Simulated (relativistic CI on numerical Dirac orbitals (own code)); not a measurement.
**Radial parameters of Pa86+**

Method of calculation: Dirac-Coulomb-Breit CI, separate exchange-only KLI orbitals for each configuration, model QED (radiative potential, 1s self-energy scaled to tabulated hydrogen-like ionisation energies), unscaled Slater integrals (own radial code, finite nucleus).

Slater integrals F^k, G^k are unscaled and averaged over j, outside the closed core 1s2; ζ comes from projecting the Hamiltonian with its Breit term on Σ l·s of the shell.

- 2s²2p: ζ(2p) = 2.088e+07 cm⁻¹; <r>(2p) = 0.05098, <r^2>(2p) = 0.003204 (bohr units).
- 2s2p²: F^2(2p,2p) = 1.806e+06, G^1(2s,2p) = 1.9921e+06, ζ(2p) = 2.0856e+07 cm⁻¹; <r>(2s) = 0.05561, <r^2>(2s) = 0.003721, <r>(2p) = 0.051, <r^2>(2p) = 0.003206 (bohr units).
- 2p³: F^2(2p,2p) = 1.8046e+06, ζ(2p) = 2.0833e+07 cm⁻¹; <r>(2p) = 0.05104, <r^2>(2p) = 0.003211 (bohr units).

Averages of the first 10 configurations, taken without configuration mixing, which lowers the lowest level and can move excited configurations by several eV; other configurations of the list can lie among them:

```tsv
Configuration	Parity	States	Average energy above the lowest level (eV)
2s²2p	odd	6	2592.1
2s2p²	even	30	5537.2
2p³	odd	20	8565.6
2s²3s	even	2	17561.1
2p²3s	even	30	23452.1
2s²3p	odd	6	18450.6
2p²3p	odd	90	24323.0
2s²3d	even	10	19071.6
2p²3d	even	150	24945.2
2s2p3s	odd	24	20464.8
```

Timing: the calculation behind this took 0.51 s of wall time on one thread (processor not recorded).
